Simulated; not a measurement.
All-electron atom: the lutetium ion Lu2+ in [Kr] 4d10 4f14 5s2 5p5.5 6s1 6p0.5 (fractional occupations, a model configuration).

Method: Dirac Kohn-Sham, PBE, spin-unpolarised, spherical densities, point nucleus; open shells are shared between the two j in proportion to 2j + 1; computed with a radial shooting solver on a logarithmic mesh with Libxc functionals.

Energy parts (hartree):
total: -14579.6742
kinetic: 16256.0355
electron-nucleus: -36209.1702
Hartree: 5674.9591
exchange-correlation: -301.4986

Orbitals (lengths in bohr, moments of r in powers of bohr; <r^-3> diverges for s and p1/2):
orbital      occ.  eigenvalue (hartree)  <r^-3>
1s1/2           2             -2322.039       -
2s1/2           2             -395.6574       -
2p1/2           2             -377.6347       -
2p3/2           4             -336.5621   14150
3s1/2           2             -90.25200       -
3p1/2           2             -82.28914       -
3p3/2           4             -73.52805    3144
3d3/2           4             -60.03157   539.7
3d5/2           6             -58.11896   465.5
4s1/2           2             -18.58440       -
4p1/2           2             -15.34365       -
4p3/2           4             -13.35187   714.7
4d3/2           4              -8.02924   105.9
4d5/2           6              -7.66583   89.54
4f5/2           6              -1.15496   14.38
4f7/2           8              -1.09863   13.68
5s1/2           2              -3.00607       -
5p1/2     1.83333              -2.09905       -
5p3/2     3.66667              -1.83542   93.00
6s1/2           1              -0.69638       -
6p1/2    0.166667              -0.51277       -
6p3/2    0.333333              -0.47903   12.31

The highest occupied level is 6p3/2 at -13.035 eV. Summed over all electrons, <r^2> = 48.06 bohr^2, which gives a Langevin (diamagnetic) susceptibility term of -38.1 x 10^-6 cm^3/mol.

Time and hardware: the calculation behind this took 0.28 s of wall time on one thread (processor not recorded).
